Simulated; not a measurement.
Computed with an electronic-structure code on PBE0-D4/def2-TZVP structures; ΔE is electronic, products minus reactants. CCSD(T)/CBS adds triple-zeta CCSD(T) − MP2 to the extrapolated MP2 energy (def2 sets, frozen cores). This one scheme is used for every species. DFT in def2-TZVPP. Scalar relativity is left out up to krypton.

`Cl[SiH2][ZnH]` + dimethylamine → `C[N](C)[ZnH]` + `[SiH3]Cl`  (cleavage of the Zn–Si bond)

```json
{"level": "PBE-QIDH", "ΔE (kJ/mol)": "9.6"}
{"level": "SCS-MP2/def2-TZVPP", "ΔE (kJ/mol)": "-5.6"}
```

**Question.** What does CCSD(T)/CBS give? (Best estimate.)

**Answer.** The calculation gave: +5.2 kJ/mol. The listed levels differ from it by 4.4, -10.8 kJ/mol.

**Question.** What do rigid-rotor, harmonic-oscillator terms from PBE0-D4/def2-TZVP frequencies (298.15 K, 1 bar) make of the CCSD(T)/CBS value? (Estimate.)

**Answer.** The program gave: ΔZPE = -9.6 kJ/mol, ΔH = -4.4 kJ/mol, ΔS = -17 J/(mol·K), ΔG = +0.8 kJ/mol.

Largest T1 diagnostic among the species: 0.015.

From r2SCAN to r2SCAN0 (25 % exact exchange), in def2-TZVPP and without D4, ΔE moves by +5.1 kJ/mol. In def2-TZVPP, CCSD(T) changes the Hartree–Fock value by −15.7 kJ/mol (the triples alone add −2.7 kJ/mol) and MP2 by −25.5 kJ/mol.

Wall times of runs on species here (5 to 11 atoms): PBE0-D4/def2-TZVPP single point (4 runs), 1.1 to 2.6 s each; PBE0-D4/def2-TZVP vibrational analysis (4 runs), 13 s to 2 min each. They ran on 2 to 4 threads of AMD EPYC 7B13 or Arm Neoverse V2 (where recorded). Some hosts were shared, and the program was a development build.
